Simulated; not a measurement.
Values are calculated unless marked as measured or tabulated.
All-electron atom: Ir3+ in [Kr] 4d10 4f14 5s2 5p5 5d6 5f1 (not the ground configuration). Code: a radial shooting solver on a logarithmic mesh with Libxc functionals. Model: Dirac Kohn-Sham, PBE, spin-unpolarised, spherical densities, point nucleus; open shells are shared between the two j in proportion to 2j + 1.

Unscreened Slater integrals over Kohn-Sham orbitals (eV). Large and small components are both included. Empty in this configuration: 6s1/2.

\begin{tabular}{lr}
integral & value \\ \hline
F0(5f7/2,5f7/2) & 6.6609 \\
F2(5f7/2,5f7/2) & 3.4236 \\
F4(5f7/2,5f7/2) & 2.2167 \\
F6(5f7/2,5f7/2) & 1.6164 \\
F0(5f7/2,5f5/2) & 6.6789 \\
F2(5f7/2,5f5/2) & 3.4293 \\
F4(5f7/2,5f5/2) & 2.2194 \\
G2(5f7/2,5f5/2) & 3.4289 \\
G4(5f7/2,5f5/2) & 2.2192 \\
G6(5f7/2,5f5/2) & 1.6179 \\
F0(5f7/2,5d5/2) & 8.4988 \\
F2(5f7/2,5d5/2) & 2.5929 \\
F4(5f7/2,5d5/2) & 1.3435 \\
G1(5f7/2,5d5/2) & 2.1211 \\
G3(5f7/2,5d5/2) & 1.2677 \\
G5(5f7/2,5d5/2) & 0.88596 \\
F0(5f7/2,5d3/2) & 8.5190 \\
F2(5f7/2,5d3/2) & 2.5190 \\
G3(5f7/2,5d3/2) & 1.1935 \\
G5(5f7/2,5d3/2) & 0.83466 \\
F0(5f7/2,6s1/2) & 7.9463 \\
G3(5f7/2,6s1/2) & 2.4799 \\
F0(5f5/2,5f5/2) & 6.6971 \\
F2(5f5/2,5f5/2) & 3.4353 \\
F4(5f5/2,5f5/2) & 2.2224 \\
F0(5f5/2,5d5/2) & 8.5482 \\
F2(5f5/2,5d5/2) & 2.6316 \\
F4(5f5/2,5d5/2) & 1.3705 \\
G1(5f5/2,5d5/2) & 2.1806 \\
G3(5f5/2,5d5/2) & 1.3020 \\
G5(5f5/2,5d5/2) & 0.90946 \\
F0(5f5/2,5d3/2) & 8.5690 \\
F2(5f5/2,5d3/2) & 2.5577 \\
G1(5f5/2,5d3/2) & 2.0541 \\
G3(5f5/2,5d3/2) & 1.2277 \\
F0(5f5/2,6s1/2) & 7.9814 \\
G3(5f5/2,6s1/2) & 2.5056 \\
F0(5d5/2,5d5/2) & 16.460 \\
F2(5d5/2,5d5/2) & 8.6760 \\
F4(5d5/2,5d5/2) & 5.7937 \\
F0(5d5/2,5d3/2) & 16.675 \\
F2(5d5/2,5d3/2) & 8.7828 \\
G2(5d5/2,5d3/2) & 8.7726 \\
G4(5d5/2,5d3/2) & 5.8596 \\
F0(5d5/2,6s1/2) & 12.305 \\
G2(5d5/2,6s1/2) & 3.0082 \\
F0(5d3/2,5d3/2) & 16.901 \\
F2(5d3/2,5d3/2) & 8.9061 \\
F0(5d3/2,6s1/2) & 12.377 \\
G2(5d3/2,6s1/2) & 2.8154 \\
F0(6s1/2,6s1/2) & 10.632 \\
\end{tabular}

Time and hardware: the run behind this needed 0.23 s of wall time on one thread (processor not recorded).
